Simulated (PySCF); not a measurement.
Quadrupolar nuclei of `CC(C)(O[SiH2][SiH3])C(F)(F)F` in NMR

Compound: C4H11F3OSi2.
Atom-mapped SMILES: `[CH3:1][C:2]([CH3:3])([O:4][SiH2:5][SiH3:6])[C:7]([F:8])([F:9])[F:10]` (hydrogens: H11, H12, H13 on C1; H14, H15, H16 on C3; H17, H18 on Si5; H19, H20, H21 on Si6)

Structure used (GFN2-xTB), in Å, numbered top down from 1:
```
atom  x, y, z in Å
C1    -1.5124   -1.5927    0.0168
C2    -0.9616   -0.1647    0.0703
C3    -1.6847    0.7556   -0.9148
O4     0.4001   -0.2131   -0.1999
Si5    1.6379    0.8133    0.0951
Si6    3.2794   -0.2892   -1.0656
C7    -1.1819    0.3782    1.4895
F8    -0.8203    1.6629    1.6158
F9    -2.4737    0.3180    1.8536
F10   -0.4948   -0.3057    2.4119
H11   -2.5763   -1.6036    0.2370
H12   -1.3425   -1.9953   -0.9776
H13   -0.9876   -2.2151    0.7381
H14   -1.2665    1.7580   -0.8618
H15   -1.5456    0.3715   -1.9217
H16   -2.7466    0.7966   -0.6858
H17    1.2900    2.1629   -0.3787
H18    1.8541    0.9704    1.5382
H19    2.9924   -0.4913   -2.4913
H20    4.5036    0.5140   -1.0085
H21    3.6282   -1.6133   -0.5403
```

Computed at PBE0/pcSseg-1 (PySCF, non-relativistic):

```
atom         environment  nucleus  spin I    Q (b)  CQ = χzz (MHz)      η
  O4  silyl ether oxygen      17O     5/2  -0.0256         -10.637  0.347
```

Work back to Vxx, Vyy and Vzz; CQ/MHz = 234.96 (Q/b)(Vzz/au).

The tensor is traceless, so η fixes the two smaller values:

| atom | Vxx (au) | Vyy (au) | Vzz (au) | Vzz (10²¹ V/m²) |
| --- | --- | --- | --- | --- |
| O4 | -0.577 | -1.191 | 1.768 | 17.18 |

At 16.45 T, set νQ = 3|CQ|/[2I(2I − 1)] beside the Larmor frequency (|g| × 7.62259 MHz/T × B; g(17O) = −0.75752), and give PQ = |CQ|√(1 + η²/3).

```
atom  PQ (MHz)  νQ (MHz)  ν0 (MHz)  νQ/ν0
  O4     10.85     1.596     94.99  0.017
```

For O4: PQ = 10.64 × 1.0199, νQ = 10.64 × 0.1500, ν0 = 5.7742 MHz/T × 16.45 T.

For half-integer spins with νQ below a tenth of ν0, find the second-order shift of the centre of gravity of the central transition at 16.45, 18.8 and 23.5 T.

From −(3/40)(PQ/ν0)²[I(I + 1) − 3/4]/[I(2I − 1)]², which goes as 1/B² (ppm):

| site | 16.45 T | 18.8 T | 23.5 T |
| --- | --- | --- | --- |
| 17O at O4 | -78.3 | -59.9 | -38.4 |

Solvent, lattice and vibrations would change these gradients. One conformer (not necessarily the lowest) at the GFN2-xTB geometry, without solvent, vibrations or thermal averaging. GFN2-xTB bond lengths can be off by several hundredths of an ångström, more for odd bonds, and the gradients follow them. The small basis limits the accuracy of the gradients.

The PBE0/pcSseg-1 NMR shielding run behind this (21 atoms in its input) took 75 s of wall time on one thread of Arm Neoverse V2, with a peak memory of 1.1 GiB. The host was shared, so the time is rough.
